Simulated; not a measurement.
SnH2Me(nBu) (C5H14Sn). The state is a singlet with charge 0. Geometry r2SCAN-D4/def2-SVP, basis def2-TZVP.

Cartesian coordinates in Å:
```
C 2.873 -2.021 1.264
C 0.259 -0.039 -0.122
C -0.727 1.117 0.054
C -1.523 1.465 -1.211
C -2.445 0.352 -1.698
Sn 1.444 -0.448 1.650
H 2.274 0.989 2.116
H 0.403 -0.913 2.941
H 3.490 -2.204 2.155
H 3.531 -1.735 0.430
H 2.348 -2.951 0.999
H 0.964 0.170 -0.947
H -0.261 -0.977 -0.382
H -1.438 0.882 0.869
H -0.182 2.020 0.384
H -2.121 2.373 -1.011
H -0.816 1.741 -2.016
H -3.032 0.673 -2.573
H -1.883 -0.548 -1.994
H -3.158 0.054 -0.910
```

```tsv
run	HOMO (eV)	LUMO (eV)
A	-6.57	0.25
B	-7.29	0.20
C	-8.54	1.06
D	-6.36	-0.26
E	-6.51	-0.43
F	-7.50	0.47
```

In the def2 sets Sn takes a core potential; there is no spin–orbit coupling. B3LYP takes the VWN-RPA correlation. Another isomer (singlet) lies 0.48 eV lower at PBE0-D4/def2-TZVP; other spin states weren't run for this one.

**Question.** The runs used B3LYP, BHLYP, LDA (SPW92), PBE, PBE0, r2SCAN. Estimate which is which.

**Answer.** A r2SCAN (0 % exact exchange); B B3LYP (20 % exact exchange); C BHLYP (50 % exact exchange); D PBE (0 % exact exchange); E LDA (SPW92) (0 % exact exchange); F PBE0 (25 % exact exchange). Exact exchange lowers occupied and raises empty levels; among semilocal functionals meta-GGAs tend to open the gap a little, and such runs are hard to tell apart. The gap grows from 6.08 eV (LDA (SPW92)) to 9.59 eV (BHLYP).

Cost: 6 timed runs behind this (inputs of 20 atoms) needed 2 to 7 s of wall time each (median 5.5 s), on 4 threads of Arm Neoverse V2. For example: PBE0-D4/def2-TZVP single point, 6.5 s; r2SCAN-D4/def2-TZVP single point, 7 s. Launch command: `dft run in.yaml --threads 4 --pin off --events-out ev --progress --plain --max-ram 4787MiB`. The times give a sense of scale, and aren't a controlled comparison. The hosts were shared, and the program was a development build.
